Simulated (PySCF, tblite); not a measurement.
Isomers of C3H6F2Si, one GFN2-xTB conformer each. Single-point energies are computed at PBE0/pcSseg-1 (PySCF, gas phase, no added dispersion term), electronic only.

```csv
SMILES,GFN2-xTB relative energy (kJ/mol)
C=C(F)C[SiH2]F,0.0
F/C=C\C[SiH2]F,11.7
```

Conformers: `[CH2:1]=[C:2]([F:3])[CH2:4][SiH2:5][F:6]` with C1–C2–C4–Si5 -113°, C2–C4–Si5–F6 177°; `[F:1]/[CH:2]=[CH:3]\[CH2:4][SiH2:5][F:6]` with C2–C3–C4–Si5 -99°, C3–C4–Si5–F6 -60°.

Problem. What does PBE0/pcSseg-1 give for the same structures?

Solution. 
```csv
SMILES,PBE0/pcSseg-1 E (Eh),PBE0/pcSseg-1 (kJ/mol),GFN2-xTB (kJ/mol),point group
C=C(F)C[SiH2]F,-606.64522,0.0,0.0,C1
F/C=C\C[SiH2]F,-606.64157,9.6,11.7,C1
```

Both levels put the same isomer lowest. Neighbours about 10 kJ/mol apart or less (C=C(F)C[SiH2]F and F/C=C\C[SiH2]F) can change places with a better method, another conformer or zero-point energy.

Problem. Which frontier levels, dipoles and rotational constants go with these structures?

Solution. 
| SMILES | HOMO (eV, PBE0/pcSseg-1) | LUMO (eV) | dipole (D) | A, B, C (MHz) |
| --- | --- | --- | --- | --- |
| C=C(F)C[SiH2]F | -7.43 | 0.00 | 1.23 | 6741, 1367, 1258 |
| F/C=C\C[SiH2]F | -7.21 | 0.00 | 0.79 | 6206, 1340, 1259 |

Problem. What happens when harmonic zero-point energies from GFN2-xTB frequencies are added?

Solution. 
```json
{"SMILES": "C=C(F)C[SiH2]F", "ZPE (kJ/mol)": "209.7", "electronic (kJ/mol)": "0.0", "with ZPE (kJ/mol)": "0.0"}
{"SMILES": "F/C=C\\C[SiH2]F", "ZPE (kJ/mol)": "211.0", "electronic (kJ/mol)": "9.6", "with ZPE (kJ/mol)": "10.9"}
```

The zero-point energies span 1.3 kJ/mol. The order is unchanged.

Problem. As an exercise, what shares would exp(−E/RT) give at 1000 K from these electronic energies alone (no entropy, no degeneracies)?

Solution. RT = 8.314 kJ/mol: C=C(F)C[SiH2]F 76.0 %, F/C=C\C[SiH2]F 24.0 %.

Wall times with 12 atoms in the input: PBE0/pcSseg-1 NMR shielding in PySCF (2 runs), 12 to 19 s each. They ran on one thread of Intel Xeon 6975P-C or Intel Xeon at 2.7 GHz. The times give a sense of scale. The hosts were shared with other jobs.
